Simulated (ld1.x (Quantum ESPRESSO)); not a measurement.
**Building the TM potential for U (Z = 92) (PW91, fully relativistic).**

ld1.x (Quantum ESPRESSO) 7.5 was run on this input:

```
&input
   title='U', zed=92., rel=2, dft='PW91', iswitch=3,
   config='[Rn] 5f2 6d2 7s2 7p0', rel_dist='average',
   nld=7, rlderiv=4.00, eminld=-6.0, emaxld=5.0, deld=0.02
 /
 &inputp
   pseudotype=2, tm=.true., lloc=1,
   nlcc=.true., new_core_ps=.true., rcore=0.90,
   file_pseudopw='U.UPF', file_wfcaegen='ae.wfc', file_wfcncgen='nc.wfc', file_beta='beta', file_chi='chi'
 /
4
6S  1  0   2.00   0.00  2.25  2.25  0.0
6D  3  2   2.00   0.00  3.70  3.70  0.0
5F  4  3   2.00   0.00  1.45  1.45  0.0
6P  2  1   6.00   0.00  1.95  1.95  0.0
 &test
   configts(1)='5f2 6s2 6p6 6d2 7s2 7p0'
 /
```

Command:

```bash
ld1.x < U.in > U.out
```

Resulting log (shortened: banner, matrices, multipoles, cross overlaps and the repeated all-electron block are left out):

```
Program LD1 v.7.5
 classical turning point too close to mesh           7           0          -1
 classical turning point too close to mesh           7           1           1
 classical turning point too close to mesh           7           1          -2
     --------------------------- All-electron run ----------------------------

     U
     dirac relativistic calculation

     atomic number is 92.00
     dft =PW91   lsd =0 sic =0 latt =0  beta=0.20 tr2=1.0E-14
     Exchange-correlation= PW91
                           (   1   4   2   2   0   0   0)
     mesh =1291 r(mesh) =  99.80432 a.u. xmin = -7.00 dx = 0.01250
     1 Ry =  13.60569312 eV, c = 137.03599908

     n l j   nl                  e(Ry)          e(Ha)          e(eV)
     Spin orbit split results
     1 0 0.5 1S 1( 2.00)     -8514.6416     -4257.3208   -115847.6003
     2 0 0.5 2S 1( 2.00)     -1590.3845      -795.1923    -21638.2836
     2 1 0.5 2P 1( 2.00)     -1533.1862      -766.5931    -20860.0614
     2 1 1.5 2P 1( 4.00)     -1251.6374      -625.8187    -17029.3938
     3 0 0.5 3S 1( 2.00)      -401.6913      -200.8456     -5465.2882
     3 1 0.5 3P 1( 2.00)      -375.7809      -187.8904     -5112.7593
     3 1 1.5 3P 1( 4.00)      -310.9074      -155.4537     -4230.1109
     4 0 0.5 4S 1( 2.00)      -102.5927       -51.2964     -1395.8452
     4 1 0.5 4P 1( 2.00)       -90.9368       -45.4684     -1237.2577
     4 1 1.5 4P 1( 4.00)       -74.0218       -37.0109     -1007.1173
     3 2 1.5 3D 1( 4.00)      -270.0369      -135.0185     -3674.0394
     3 2 2.5 3D 1( 6.00)      -256.8848      -128.4424     -3495.0955
     5 0 0.5 5S 1( 2.00)       -23.0420       -11.5210      -313.5029
     5 1 0.5 5P 1( 2.00)       -18.5228        -9.2614      -252.0156
     5 1 1.5 5P 1( 4.00)       -14.5144        -7.2572      -197.4789
     4 2 1.5 4D 1( 4.00)       -55.5064       -27.7532      -755.2036
     4 2 2.5 4D 1( 6.00)       -52.3980       -26.1990      -712.9111
     6 0 0.5 6S 1( 2.00)        -3.7052        -1.8526       -50.4121
     5 2 1.5 5D 1( 4.00)        -7.9075        -3.9537      -107.5865
     5 2 2.5 5D 1( 6.00)        -7.3105        -3.6552       -99.4644
     4 3 2.5 4F 1( 6.00)       -28.0725       -14.0362      -381.9457
     4 3 3.5 4F 1( 8.00)       -27.2627       -13.6314      -370.9281
     6 1 0.5 6P 1( 2.00)        -2.3762        -1.1881       -32.3295
     6 1 1.5 6P 1( 4.00)        -1.6908        -0.8454       -23.0043
     5 3 2.5 5F 1( 0.86)        -0.4961        -0.2481        -6.7500
     5 3 3.5 5F 1( 1.14)        -0.4289        -0.2144        -5.8352
     6 2 1.5 6D 1( 0.80)        -0.2582        -0.1291        -3.5132
     6 2 2.5 6D 1( 1.20)        -0.2140        -0.1070        -2.9121
     7 0 0.5 7S 1( 2.00)        -0.3413        -0.1706        -4.6434
     7 1 0.5 7P 1( 0.00)        -0.1296        -0.0648        -1.7629
     7 1 1.5 7P 1( 0.00)        -0.0827        -0.0414        -1.1257
     Averaged results
     1 0     1S 1( 2.00)     -8514.6416     -4257.3208   -115847.6003
     2 0     2S 1( 2.00)     -1590.3845      -795.1923    -21638.2836
     2 1     2P 1( 6.00)     -1345.4870      -672.7435    -18306.2830
     3 0     3S 1( 2.00)      -401.6913      -200.8456     -5465.2882
     3 1     3P 1( 6.00)      -332.5319      -166.2660     -4524.3271
     4 0     4S 1( 2.00)      -102.5927       -51.2964     -1395.8452
     4 1     4P 1( 6.00)       -79.6601       -39.8300     -1083.8308
     3 2     3D 1(10.00)      -262.1456      -131.0728     -3566.6731
     5 0     5S 1( 2.00)       -23.0420       -11.5210      -313.5029
     5 1     5P 1( 6.00)       -15.8506        -7.9253      -215.6578
     4 2     4D 1(10.00)       -53.6414       -26.8207      -729.8281
     6 0     6S 1( 2.00)        -3.7052        -1.8526       -50.4121
     5 2     5D 1(10.00)        -7.5493        -3.7746      -102.7132
     4 3     4F 1(14.00)       -27.6098       -13.8049      -375.6500
     6 1     6P 1( 6.00)        -1.9192        -0.9596       -26.1127
     5 3     5F 1( 2.00)        -0.4577        -0.2288        -6.2273
     6 2     6D 1( 2.00)        -0.2317        -0.1159        -3.1526
     7 0     7S 1( 2.00)        -0.3413        -0.1706        -4.6434
     7 1     7P 1( 0.00)        -0.0983        -0.0492        -1.3381

     final scf error:  7.7E-15 reached in  33 iterations

     Etot =  -56170.205278 Ry,  -28085.102639 Ha, -764234.575665 eV

     Ekin =   68941.808678 Ry,   34470.904339 Ha,  938001.092215 eV
     Encl = -145069.920826 Ry,  -72534.960413 Ha,-1973776.824133 eV
     Eh   =   20919.415038 Ry,   10459.707519 Ha,  284623.141315 eV
     Exc  =    -961.508168 Ry,    -480.754084 Ha,  -13081.985063 eV

     normalization and overlap integrals

     s(1S/1S) =  1.000000  <r> =   0.0136  <r2> =    0.0003  r(max) =   0.0082
     s(2S/2S) =  1.000000  <r> =   0.0565  <r2> =    0.0039  r(max) =   0.0481
     s(2P/2P) =  1.000000  <r> =   0.0458  <r2> =    0.0027  r(max) =   0.0352
     s(2P/2P) =  1.000000  <r> =   0.0560  <r2> =    0.0038  r(max) =   0.0435
     s(3S/3S) =  1.000000  <r> =   0.1471  <r2> =    0.0249  r(max) =   0.1375
     s(3P/3P) =  1.000000  <r> =   0.1382  <r2> =    0.0224  r(max) =   0.1275
     s(3P/3P) =  1.000000  <r> =   0.1566  <r2> =    0.0285  r(max) =   0.1445
     s(4S/4S) =  1.000000  <r> =   0.3199  <r2> =    0.1157  r(max) =   0.3060
     s(4P/4P) =  1.000000  <r> =   0.3183  <r2> =    0.1154  r(max) =   0.3022
     s(4P/4P) =  1.000000  <r> =   0.3548  <r2> =    0.1430  r(max) =   0.3339
     s(3D/3D) =  1.000000  <r> =   0.1351  <r2> =    0.0214  r(max) =   0.1112
     s(3D/3D) =  1.000000  <r> =   0.1405  <r2> =    0.0230  r(max) =   0.1154
     s(5S/5S) =  1.000000  <r> =   0.6672  <r2> =    0.4977  r(max) =   0.6317
     s(5P/5P) =  1.000000  <r> =   0.6943  <r2> =    0.5413  r(max) =   0.6559
     s(5P/5P) =  1.000000  <r> =   0.7730  <r2> =    0.6705  r(max) =   0.7249
     s(4D/4D) =  1.000000  <r> =   0.3516  <r2> =    0.1425  r(max) =   0.3217
     s(4D/4D) =  1.000000  <r> =   0.3626  <r2> =    0.1513  r(max) =   0.3339
     s(6S/6S) =  1.000000  <r> =   1.4583  <r2> =    2.3741  r(max) =   1.3374
     s(5D/5D) =  1.000000  <r> =   0.8653  <r2> =    0.8500  r(max) =   0.7813
     s(5D/5D) =  1.000000  <r> =   0.8930  <r2> =    0.9052  r(max) =   0.8112
     s(4F/4F) =  1.000000  <r> =   0.3520  <r2> =    0.1452  r(max) =   0.2839
     s(4F/4F) =  1.000000  <r> =   0.3575  <r2> =    0.1496  r(max) =   0.2874
     s(6P/6P) =  1.000000  <r> =   1.6252  <r2> =    2.9667  r(max) =   1.4597
     s(6P/6P) =  1.000000  <r> =   1.8553  <r2> =    3.8741  r(max) =   1.6540
     s(5F/5F) =  1.000000  <r> =   1.3875  <r2> =    2.3664  r(max) =   1.0416
     s(5F/5F) =  1.000000  <r> =   1.4267  <r2> =    2.5151  r(max) =   1.0547
     s(6D/6D) =  1.000000  <r> =   2.9155  <r2> =   10.0712  r(max) =   2.2327
     s(6D/6D) =  1.000000  <r> =   3.1031  <r2> =   11.4686  r(max) =   2.3472
     s(7S/7S) =  1.000000  <r> =   3.9103  <r2> =   17.2895  r(max) =   3.3727
     s(7P/7P) =  1.000000  <r> =   5.2047  <r2> =   31.1453  r(max) =   4.2237
     s(7P/7P) =  1.000000  <r> =   6.1657  <r2> =   43.5901  r(max) =   4.9690

     ------------------------ End of All-electron run ------------------------

     --------------------- Generating NC pseudopotential ---------------------

      Generating local pot.: lloc=1, j= 0.50, matching radius rcloc =   1.9500

      Generating local pot.: lloc=1, j= 1.50, matching radius rcloc =   1.9500

      Computing core charge for nlcc:

       r > 0.91 : true rho core
      Core charge pseudized with two Bessel functions
      Integrated core pseudo-charge :  31.88

     Fully relativistic calculation: |psi|^2

     Wfc 6S LC norm =  0.99969955 SC norm =  0.00030045 missing  0.00000000

     Wfc 6D LC norm =  0.99992436 SC norm =  0.00007562 missing  0.00000002

     Wfc 6D LC norm =  0.99993327 SC norm =  0.00006516 missing  0.00000157

     Wfc 5F LC norm =  0.99968128 SC norm =  0.00031872 missing  0.00000000

     Wfc 5F LC norm =  0.99969532 SC norm =  0.00030459 missing  0.00000008

      Wfc   6S  rcut= 2.233  Using Troullier-Martins method

      Wfc   6D  rcut= 3.681  Using Troullier-Martins method

      Wfc   6D  rcut= 3.681  Using Troullier-Martins method

      Wfc   5F  rcut= 1.460  Using Troullier-Martins method

      Wfc   5F  rcut= 1.460  Using Troullier-Martins method

     ------------------- End of pseudopotential generation -------------------

 classical turning point too close to mesh           7           0          -1
 classical turning point too close to mesh           7           1           1
 classical turning point too close to mesh           7           1          -2
     Computing logarithmic derivative in   3.99275

       Warning: n=3, l=1 expected 1 nodes, found 0
       Setting wfc to zero for this iteration
       (This warning will only be printed once per wavefunction)

     Computing logarithmic derivative in   3.99275
     Computing the partial wave expansion
     R is outside the sphere for l=    0 j= 0.50
       no projector for channel:   1
       no projector for channel:   1
     R is outside the sphere for l=    2 j= 1.50
     R is outside the sphere for l=    2 j= 2.50
     R is outside the sphere for l=    3 j= 2.50
     R is outside the sphere for l=    3 j= 3.50

     ---------------------- Testing the pseudopotential ----------------------

     U
     dirac relativistic calculation

     atomic number is 92.00   valence charge is 14.00
     dft =PW91   lsd =0 sic =0 latt =0  beta=0.20 tr2=1.0E-14
     mesh =1291 r(mesh) =  99.80432 xmin = -7.00 dx = 0.01250

     n l  j  nl             e AE (Ry)       e PS (Ry)    De AE-PS (Ry)
     4 3 2.5 5F   1( 0.86)       -0.49612       -0.49604       -0.00008
     4 3 3.5 5F   1( 1.14)       -0.42888       -0.42890        0.00002
     1 0 0.5 6S   1( 2.00)       -3.70522       -3.70522       -0.00000
     2 1 0.5 6P   1( 2.00)       -2.37618       -1.88389       -0.49229  !
     2 1 1.5 6P   1( 4.00)       -1.69078       -1.88389        0.19310  !
     3 2 1.5 6D   1( 0.80)       -0.25822       -0.25822       -0.00000
     3 2 2.5 6D   1( 1.20)       -0.21404       -0.21404        0.00000
     2 0 0.5 7S   1( 2.00)       -0.34129       -0.37408        0.03279  !
     3 1 0.5 7P   1( 0.00)       -0.12957       -0.12957        0.00000
     3 1 1.5 7P   1( 0.00)       -0.08274       -0.08274        0.00000

     eps = 3.7E-15  iter = 12

     Etot =  -56170.205278 Ry,  -28085.102639 Ha, -764234.575665 eV
     Etotps =  -196.328814 Ry,     -98.164407 Ha,   -2671.189595 eV

     Ekin =      40.508811 Ry,      20.254406 Ha,     551.150452 eV
     Encl =    -195.053309 Ry,     -97.526655 Ha,   -2653.835470 eV
     Ehrt =      85.806295 Ry,      42.903148 Ha,    1167.454124 eV
     Ecxc =    -108.966257 Ry,     -54.483128 Ha,   -1482.561447 eV
     (Ecc =     -92.034225 Ry,     -46.017112 Ha,   -1252.189419 eV)
     Epseu=     -18.624355 Ry,      -9.312177 Ha,    -253.397254 eV

     ---------------------- End of pseudopotential test ----------------------
```

An occupied level of the Bessel-basis test differs from the generator's by 0.60 Ry, so cutoffs and ghosts were not judged. The potential misses its own reference levels by up to 6.7 eV, so it is not fit for use. ld1.x takes every shell without a wave as core, so the model core holds the 7s electrons as well and exchange and correlation see them twice. This cancels in the reference configuration, but the file is broken for other ones, and its errors say nothing about a proper core correction.

Generation and configuration tests took about 4.3 s on one core of a shared server CPU.

Transferability test of the new file with ld1.x, input:

```
&input
   title='U', zed=92., rel=2, dft='PW91', iswitch=2,
   config='[Rn] 5f2 6d2 7s2 7p0', rel_dist='average'
 /
 &test
   file_pseudo='U.UPF', nconf=8,
   configts(1)='5f2 6s2 6p6 6d2 7s2 7p0',
   configts(2)='5f3 6s2 6p6 6d1 7s2 7p0',
   configts(3)='5f3 6s2 6p6 6d1 7s1 7p0',
   configts(4)='5f3 6s2 6p6 6d1 7s0 7p0',
   configts(5)='5f4 6s2 6p6 6d1 7s0 7p0',
   configts(6)='5f3 6s2 6p6 6d1.5 7s1.5 7p0',
   configts(7)='5f3 6s2 6p6 6d2 7s1 7p0',
   configts(8)='5f4 6s2 6p6 6d0 7s1 7p0'
 /
```

```bash
ld1.x < U.test.in > U.test.out
```

Pseudopotential blocks of its output, shortened (energy terms left out; the distinct warnings before each block abridged to one line each):

```
     Warning: n=3, l=1 expected 1 nodes, found 0
     ---------------------- Testing the pseudopotential ----------------------

     n l  j  nl             e AE (Ry)       e PS (Ry)    De AE-PS (Ry)
     4 3 2.5 5F   1( 0.86)       -0.49612       -0.49604       -0.00008
     4 3 3.5 5F   1( 1.14)       -0.42888       -0.42889        0.00002
     1 0 0.5 6S   1( 2.00)       -3.70522       -3.70522       -0.00000
     2 1 0.5 6P   1( 2.00)       -2.37618       -1.88389       -0.49229  !
     2 1 1.5 6P   1( 4.00)       -1.69078       -1.88389        0.19310  !
     3 2 1.5 6D   1( 0.80)       -0.25822       -0.25822       -0.00000
     3 2 2.5 6D   1( 1.20)       -0.21404       -0.21404        0.00000
     2 0 0.5 7S   1( 2.00)       -0.34129       -0.37408        0.03279  !
     3 1 0.5 7P   1( 0.00)       -0.12957       -0.12957        0.00000
     3 1 1.5 7P   1( 0.00)       -0.08274       -0.08274        0.00000

     eps = 8.8E-15  iter = 14

     Etot =  -56170.205278 Ry,  -28085.102639 Ha, -764234.575664 eV
     Etotps =  -196.328813 Ry,     -98.164407 Ha,   -2671.189585 eV

     ---------------------- End of pseudopotential test ----------------------

          ---------------------- Testing the pseudopotential ----------------------

     n l  j  nl             e AE (Ry)       e PS (Ry)    De AE-PS (Ry)
     4 3 2.5 5F   1( 1.29)       -0.27444       -0.27300       -0.00143
     4 3 3.5 5F   1( 1.71)       -0.21348       -0.21274       -0.00074
     1 0 0.5 6S   1( 2.00)       -3.50282       -3.49678       -0.00603  !
     2 1 0.5 6P   1( 2.00)       -2.20127       -1.73989       -0.46139  !
     2 1 1.5 6P   1( 4.00)       -1.54877       -1.73989        0.19111  !
     3 2 1.5 6D   1( 0.40)       -0.19683       -0.20411        0.00728  !
     3 2 2.5 6D   1( 0.60)       -0.16069       -0.16757        0.00688  !
     2 0 0.5 7S   1( 2.00)       -0.31495       -0.34110        0.02615  !
     3 1 0.5 7P   1( 0.00)       -0.11960       -0.11960        0.00000
     3 1 1.5 7P   1( 0.00)       -0.07826       -0.07826        0.00000

     eps = 5.5E-15  iter = 16

     Etot =  -56170.348543 Ry,  -28085.174272 Ha, -764236.524894 eV
     Etotps =  -196.467594 Ry,     -98.233797 Ha,   -2673.077788 eV
     dEtot_ae =      -0.143266 Ry
     dEtot_ps =      -0.138780 Ry,   Delta E=      -0.004485 Ry

     ---------------------- End of pseudopotential test ----------------------

          ---------------------- Testing the pseudopotential ----------------------

     n l  j  nl             e AE (Ry)       e PS (Ry)    De AE-PS (Ry)
     4 3 2.5 5F   1( 1.29)       -0.71798       -0.74597        0.02798  !
     4 3 3.5 5F   1( 1.71)       -0.65643       -0.68476        0.02833  !
     1 0 0.5 6S   1( 2.00)       -3.94919       -3.97190        0.02270  !
     2 1 0.5 6P   1( 2.00)       -2.64790       -2.21115       -0.43675  !
     2 1 1.5 6P   1( 4.00)       -1.99439       -2.21115        0.21676  !
     3 2 1.5 6D   1( 0.40)       -0.60844       -0.64044        0.03200  !
     3 2 2.5 6D   1( 0.60)       -0.56524       -0.59722        0.03198  !
     2 0 0.5 7S   1( 1.00)       -0.68626       -0.74616        0.05991  !
     3 1 0.5 7P   1( 0.00)       -0.44717       -0.44717        0.00000
     3 1 1.5 7P   1( 0.00)       -0.37918       -0.37918        0.00000

     eps = 3.1E-15  iter = 11

     Etot =  -56169.851514 Ry,  -28084.925757 Ha, -764229.762466 eV
     Etotps =  -195.928463 Ry,     -97.964231 Ha,   -2665.742536 eV
     dEtot_ae =       0.353763 Ry
     dEtot_ps =       0.400351 Ry,   Delta E=      -0.046587 Ry

     ---------------------- End of pseudopotential test ----------------------

          ---------------------- Testing the pseudopotential ----------------------

     n l  j  nl             e AE (Ry)       e PS (Ry)    De AE-PS (Ry)
     4 3 2.5 5F   1( 1.29)       -1.22880       -1.29001        0.06120  !
     4 3 3.5 5F   1( 1.71)       -1.16636       -1.22747        0.06111  !
     1 0 0.5 6S   1( 2.00)       -4.46471       -4.51878        0.05407  !
     2 1 0.5 6P   1( 2.00)       -3.16199       -2.74944       -0.41255  !
     2 1 1.5 6P   1( 4.00)       -2.50422       -2.74944        0.24523  !
     3 2 1.5 6D   1( 0.40)       -1.07458       -1.13368        0.05911  !
     3 2 2.5 6D   1( 0.60)       -1.02441       -1.08376        0.05935  !
     2 0 0.5 7S   1( 0.00)       -1.09853       -1.19654        0.09801  !
     3 1 0.5 7P   1( 0.00)       -0.82188       -0.82188        0.00000
     3 1 1.5 7P   1( 0.00)       -0.72973       -0.72973        0.00000

     eps = 9.5E-15  iter = 11

     Etot =  -56168.963408 Ry,  -28084.481704 Ha, -764217.679166 eV
     Etotps =  -194.960283 Ry,     -97.480142 Ha,   -2652.569782 eV
     dEtot_ae =       1.241870 Ry
     dEtot_ps =       1.368530 Ry,   Delta E=      -0.126661 Ry

     ---------------------- End of pseudopotential test ----------------------

          ---------------------- Testing the pseudopotential ----------------------

     n l  j  nl             e AE (Ry)       e PS (Ry)    De AE-PS (Ry)
     4 3 2.5 5F   1( 1.71)       -0.44254       -0.48748        0.04494  !
     4 3 3.5 5F   1( 2.29)       -0.38780       -0.43306        0.04527  !
     1 0 0.5 6S   1( 2.00)       -3.67546       -3.71217        0.03671  !
     2 1 0.5 6P   1( 2.00)       -2.40064       -2.00500       -0.39564  !
     2 1 1.5 6P   1( 4.00)       -1.78022       -2.00500        0.22478  !
     3 2 1.5 6D   1( 0.40)       -0.48329       -0.53246        0.04917  !
     3 2 2.5 6D   1( 0.60)       -0.44888       -0.49779        0.04890  !
     2 0 0.5 7S   1( 0.00)       -0.60359       -0.67123        0.06764  !
     3 1 0.5 7P   1( 0.00)       -0.39074       -0.39074        0.00000
     3 1 1.5 7P   1( 0.00)       -0.33589       -0.33589        0.00000

     eps = 9.8E-15  iter = 10

     Etot =  -56169.748271 Ry,  -28084.874136 Ha, -764228.357775 eV
     Etotps =  -195.798739 Ry,     -97.899369 Ha,   -2663.977557 eV
     dEtot_ae =       0.457006 Ry
     dEtot_ps =       0.530074 Ry,   Delta E=      -0.073068 Ry

     ---------------------- End of pseudopotential test ----------------------

          ---------------------- Testing the pseudopotential ----------------------

     n l  j  nl             e AE (Ry)       e PS (Ry)    De AE-PS (Ry)
     4 3 2.5 5F   1( 1.29)       -0.24398       -0.25102        0.00705  !
     4 3 3.5 5F   1( 1.71)       -0.18333       -0.19076        0.00743  !
     1 0 0.5 6S   1( 2.00)       -3.47019       -3.47232        0.00214
     2 1 0.5 6P   1( 2.00)       -2.16999       -1.71506       -0.45493  !
     2 1 1.5 6P   1( 4.00)       -1.51982       -1.71506        0.19524  !
     3 2 1.5 6D   1( 0.60)       -0.17851       -0.18891        0.01040  !
     3 2 2.5 6D   1( 0.90)       -0.14384       -0.15369        0.00984  !
     2 0 0.5 7S   1( 1.50)       -0.30262       -0.33172        0.02911  !
     3 1 0.5 7P   1( 0.00)       -0.11267       -0.11267        0.00000
     3 1 1.5 7P   1( 0.00)       -0.07412       -0.07412        0.00000

     eps = 2.1E-15  iter = 16

     Etot =  -56170.277338 Ry,  -28085.138669 Ha, -764235.556088 eV
     Etotps =  -196.386848 Ry,     -98.193424 Ha,   -2671.979188 eV
     dEtot_ae =      -0.072060 Ry
     dEtot_ps =      -0.058035 Ry,   Delta E=      -0.014025 Ry

     ---------------------- End of pseudopotential test ----------------------

          ---------------------- Testing the pseudopotential ----------------------

     n l  j  nl             e AE (Ry)       e PS (Ry)    De AE-PS (Ry)
     4 3 2.5 5F   1( 1.29)       -0.21695       -0.23178        0.01483  !
     4 3 3.5 5F   1( 1.71)       -0.15660       -0.17151        0.01491  !
     1 0 0.5 6S   1( 2.00)       -3.44109       -3.45075        0.00966  !
     2 1 0.5 6P   1( 2.00)       -2.14209       -1.69302       -0.44907  !
     2 1 1.5 6P   1( 4.00)       -1.49400       -1.69302        0.19901  !
     3 2 1.5 6D   1( 0.80)       -0.16244       -0.17575        0.01331  !
     3 2 2.5 6D   1( 1.20)       -0.12916       -0.14177        0.01262  !
     2 0 0.5 7S   1( 1.00)       -0.29172       -0.32372        0.03200  !
     3 1 0.5 7P   1( 0.00)       -0.10676       -0.10676        0.00000
     3 1 1.5 7P   1( 0.00)       -0.07082       -0.07082        0.00000

     eps = 9.7E-15  iter = 16

     Etot =  -56170.203766 Ry,  -28085.101883 Ha, -764234.555093 eV
     Etotps =  -196.303747 Ry,     -98.151874 Ha,   -2670.848543 eV
     dEtot_ae =       0.001512 Ry
     dEtot_ps =       0.025066 Ry,   Delta E=      -0.023554 Ry

     ---------------------- End of pseudopotential test ----------------------

          ---------------------- Testing the pseudopotential ----------------------

     n l  j  nl             e AE (Ry)       e PS (Ry)    De AE-PS (Ry)
     4 3 2.5 5F   1( 1.71)       -0.51376       -0.54272        0.02895  !
     4 3 3.5 5F   1( 2.29)       -0.45827       -0.48815        0.02988  !
     1 0 0.5 6S   1( 2.00)       -3.75276       -3.77375        0.02099  !
     2 1 0.5 6P   1( 2.00)       -2.47556       -2.06751       -0.40805  !
     2 1 1.5 6P   1( 4.00)       -1.85072       -2.06751        0.21680  !
     3 2 1.5 6D   1( 0.00)       -0.53400       -0.57522        0.04122  !
     3 2 2.5 6D   1( 0.00)       -0.49716       -0.53825        0.04108  !
     2 0 0.5 7S   1( 1.00)       -0.64265       -0.70136        0.05871  !
     3 1 0.5 7P   1( 0.00)       -0.41919       -0.41919        0.00000
     3 1 1.5 7P   1( 0.00)       -0.35814       -0.35814        0.00000

     eps = 6.4E-15  iter = 10

     Etot =  -56169.884159 Ry,  -28084.942079 Ha, -764230.206619 eV
     Etotps =  -195.952868 Ry,     -97.976434 Ha,   -2666.074592 eV
     dEtot_ae =       0.321119 Ry
     dEtot_ps =       0.375945 Ry,   Delta E=      -0.054826 Ry

     ---------------------- End of pseudopotential test ----------------------
```
